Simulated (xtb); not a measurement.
xtb input (GFN2-xTB):

```bash
xtb mol.xyz --gfn 2 --ohess tight --chrg -1 --uhf 1
```
mol.xyz:
```
6

Si    -0.41249368     1.24142042     1.19259397
H      0.18924032     2.44132926     0.44065397
Si     0.06550791    -0.55462675    -0.19727105
H      0.81521744    -0.53431930    -1.42283214
H     -1.28252896    -1.04507263    -0.56674039
H      0.64938993    -1.57309433     0.63138964
```

Output:

```
-----------------------------------------------------------
     |                   =====================                   |
     |                           x T B                           |
     |                   =====================                   |
     |                         S. Grimme                         |
     |          Mulliken Center for Theoretical Chemistry        |
     |                    University of Bonn                     |
      -----------------------------------------------------------

   xtb is free software: you can redistribute it and/or modify it under
   the terms of the GNU Lesser General Public License as published by
   the Free Software Foundation, either version 3 of the License, or
   (at your option) any later version.

   xtb is distributed in the hope that it will be useful,
   but WITHOUT ANY WARRANTY; without even the implied warranty of
   MERCHANTABILITY or FITNESS FOR A PARTICULAR PURPOSE.  See the
   GNU Lesser General Public License for more details.

   Cite this work as:
   * C. Bannwarth, E. Caldeweyher, S. Ehlert, A. Hansen, P. Pracht,
     J. Seibert, S. Spicher, S. Grimme, WIREs Comput. Mol. Sci., 2020, 11,
     e01493. DOI: 10.1002/wcms.1493

   for GFN2-xTB:
   * C. Bannwarth, S. Ehlert and S. Grimme., J. Chem. Theory Comput., 2019,
     15, 1652-1671. DOI: 10.1021/acs.jctc.8b01176
   for GFN1-xTB:
   * S. Grimme, C. Bannwarth, P. Shushkov, J. Chem. Theory Comput., 2017,
     13, 1989-2009. DOI: 10.1021/acs.jctc.7b00118
   for GFN0-xTB:
   * P. Pracht, E. Caldeweyher, S. Ehlert, S. Grimme, ChemRxiv, 2019, preprint.
     DOI: 10.26434/chemrxiv.8326202.v1
   for GFN-FF:
   * S. Spicher and S. Grimme, Angew. Chem. Int. Ed., 2020, 59, 15665-15673.
     DOI: 10.1002/anie.202004239

   for ALPB and GBSA implicit solvation:
   * S. Ehlert, M. Stahn, S. Spicher, S. Grimme, J. Chem. Theory Comput.,
     2021, 17, 4250-4261. DOI: 10.1021/acs.jctc.1c00471

   for ddCOSMO and CPCM-X implicit solvation:
   * M. Stahn, S. Ehlert, S. Grimme, J. Phys. Chem. A,
     2023, XX, XXXX-XXXX. DOI: 10.1021/acs.jpca.3c04382

   for DFT-D4:
   * E. Caldeweyher, C. Bannwarth and S. Grimme, J. Chem. Phys., 2017,
     147, 034112. DOI: 10.1063/1.4993215
   * E. Caldeweyher, S. Ehlert, A. Hansen, H. Neugebauer, S. Spicher,
     C. Bannwarth and S. Grimme, J. Chem. Phys., 2019, 150, 154122.
     DOI: 10.1063/1.5090222
   * E. Caldeweyher, J.-M. Mewes, S. Ehlert and S. Grimme, Phys. Chem. Chem. Phys.
     2020, 22, 8499-8512. DOI: 10.1039/D0CP00502A

   for sTDA-xTB:
   * S. Grimme and C. Bannwarth, J. Chem. Phys., 2016, 145, 054103.
     DOI: 10.1063/1.4959605

   in the mass-spec context:
   * V. Asgeirsson, C. Bauer and S. Grimme, Chem. Sci., 2017, 8, 4879.
[...]
   center of mass at/Å    :       -0.1455879       0.3526323       0.4525119
  moments of inertia/u·Å² :        0.7189630E+01   0.8233022E+02   0.8410113E+02
rotational constants/cm⁻¹ :        0.2344715E+01   0.2047563E+00   0.2004448E+00

 * 5 selected distances

     #   Z          #   Z                                           value/Å
     1  14 Si       2   1 H                                       1.4677201 (min)
     1  14 Si       3  14 Si                                      2.1952321 (max)
     3  14 Si       4   1 H                                       1.5003205
     3  14 Si       5   1 H                                       1.5070478
     3  14 Si       6   1 H                                       1.5034953

 * 2 distinct bonds (by element types)

   Z      Z             #   av. dist./Å        max./Å        min./Å
   1 H   14 Si          4     1.4946459     1.5070478     1.4677201
  14 Si  14 Si          1     2.1952321     2.1952321     2.1952321

           -------------------------------------------------
          |               Frequency Printout                |
           -------------------------------------------------
 projected vibrational frequencies (cm⁻¹)
eigval :       -0.00    -0.00    -0.00     0.00     0.00     0.00
eigval :      -97.04   386.86   469.80   599.91   663.89   891.70
eigval :      899.23   915.56  1723.14  1755.27  1823.71  1924.62
 reduced masses (amu)
   1: 24.12   2: 23.92   3: 21.97   4: 26.65   5:  7.23   6: 22.46   7:  2.48   8:  3.74
   9:  4.14  10:  5.35  11: 22.92  12:  2.18  13:  4.59  14:  1.73  15:  1.78  16:  1.74
  17:  1.93  18:  1.67
 IR intensities (km·mol⁻¹)
   1: 10.16   2:  5.00   3:  9.71   4: 17.71   5: 12.77   6:  3.92   7: 14.90   8: 64.90
   9: 94.07  10:291.19  11: 16.73  12:335.28  13:909.13  14:141.73  15:647.26  16:408.16
  17:******  18:840.59
 Raman intensities (Ä⁴*amu⁻¹)
   1:  0.00   2:  0.00   3:  0.00   4:  0.00   5:  0.00   6:  0.00   7:  0.00   8:  0.00
   9:  0.00  10:  0.00  11:  0.00  12:  0.00  13:  0.00  14:  0.00  15:  0.00  16:  0.00
Molecule has no symmetry elements
It seems to be the C1 point group
  17:  0.00  18:  0.00
 output can be read by thermo (or use thermo option).
 writing <g98.out> molden fake output.
 recommended (thermochemical) frequency scaling factor: 1.0
           -------------------------------------------------
          |             Thermodynamic Functions             |
           -------------------------------------------------

c1  symmetry found (for desy threshold:  0.10E+00) used in thermo

          ...................................................
          :                      SETUP                      :
          :.................................................:
          :  # frequencies                          11      :
          :  # imaginary freq.                       1      :
          :  linear?                             false      :
          :  only rotor calc.                    false      :
          :  symmetry                               c1      :
          :  rotational number                       1      :
          :  scaling factor                  1.0000000      :
          :  rotor cutoff                   50.0000000 cm⁻¹ :
          :  imag. cutoff                  -20.0000000 cm⁻¹ :
          :.................................................:

    mode    ω/cm⁻¹     T·S(HO)/kcal·mol⁻¹    T·S(FR)/kcal·mol⁻¹   T·S(vib)
   ------------------------------------------------------------------------
   ------------------------------------------------------------------------

   temp. (K)  partition function   enthalpy   heat capacity  entropy
                                   cal/mol     cal/K/mol   cal/K/mol   J/K/mol
 298.15  VIB   1.51                  642.751      6.342      2.981
         ROT  0.170E+05              888.752      2.981     22.344
         INT  0.258E+05             1531.504      9.322     25.325
         TR   0.452E+27             1481.254      4.968     38.188
         TOT                        3012.7574    14.2906    63.5132   265.7394

       T/K    H(0)-H(T)+PV         H(T)/Eh          T*S/Eh         G(T)/Eh
   ------------------------------------------------------------------------
    298.15    0.480113E-02    0.322615E-01    0.301772E-01    0.208428E-02
   ------------------------------------------------------------------------

         :::::::::::::::::::::::::::::::::::::::::::::::::::::
         ::                  THERMODYNAMIC                  ::
         :::::::::::::::::::::::::::::::::::::::::::::::::::::
         :: total free energy          -5.572557976062 Eh   ::
         ::.................................................::
         :: total energy               -5.574642258210 Eh   ::
         :: zero point energy           0.027460338135 Eh   ::
         :: G(RRHO) w/o ZPVE           -0.025376055987 Eh   ::
         :: G(RRHO) contrib.            0.002084282148 Eh   ::
         :::::::::::::::::::::::::::::::::::::::::::::::::::::
imag cut-off (cm-1) :    5.00
 found            1  significant imaginary frequency
 writing imag mode distorted coords to xtbhess.xyz
 for further optimization.

optimized geometry written to: xtbopt.xyz

           -------------------------------------------------
          | TOTAL ENERGY               -5.574642258210 Eh   |
          | TOTAL ENTHALPY             -5.542380785513 Eh   |
          | TOTAL FREE ENERGY          -5.572557976062 Eh   |
          | GRADIENT NORM               0.000420026137 Eh/α |
          | HOMO-LUMO GAP               2.391923355834 eV   |
           -------------------------------------------------

------------------------------------------------------------------------
------------------------------------------------------------------------
 total:
 SCF:
 ANC optimizer:
Note: The following floating-point exceptions are signalling: IEEE_UNDERFLOW_FLAG IEEE_DENORMAL
normal termination of xtb
 analytical hessian:
```
